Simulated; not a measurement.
Two isomers of CH9AsSi2: A = `[SiH3]C[AsH][SiH3]`, B = `C[SiH]([SiH3])[AsH2]`.

Program: an electronic-structure code. Geometries: PBE0-D4/def2-TZVP. ΔE: electronic, gas phase. CCSD(T)/CBS adds triple-zeta CCSD(T) − MP2 to the extrapolated MP2 energy (def2 sets, frozen cores). Functionals use def2-TZVPP. B3LYP here is the variant with VWN-RPA as its local correlation; programs differ in this. For As outer-core shells are correlated without core-valence functions, which leaves a few kJ/mol of doubt a bond. Scalar relativity is left out up to krypton. One conformer a species, not always the lowest.

(1) Which isomer does CCSD(T)/CBS put lower? Give the gap. (An estimate is asked.)

(2) Give E(B) − E(A) in kcal/mol with PBE0-D4, B3LYP-D4, B2PLYP, CCSD/def2-TZVPP, HF/def2-TZVPP, r2SCAN-D4, MP2/def2-TZVPP. (Best estimate.)

Largest T1 diagnostic: 0.012.

## Answers

(1) The program gave: B, by 9.3 kcal/mol.

(2) The calculation gave: PBE0-D4 -12.2, B3LYP-D4 -10.2, B2PLYP -9.1, CCSD/def2-TZVPP -8.7, HF/def2-TZVPP -7.7, r2SCAN-D4 -11.7, MP2/def2-TZVPP -7.3. None reverses the order clearly.

Wall-clock times of runs on species here (13 atoms): PBE0-D4/def2-TZVPP single point (2 runs), 4.2 to 6 s each; CCSD(T)/def2-TZVPP single point (2 runs), 4.5 to 6.6 min each. They ran on 4 threads of Arm Neoverse V1 or Arm Neoverse V2. The hosts were shared with other jobs. The program was a development build.
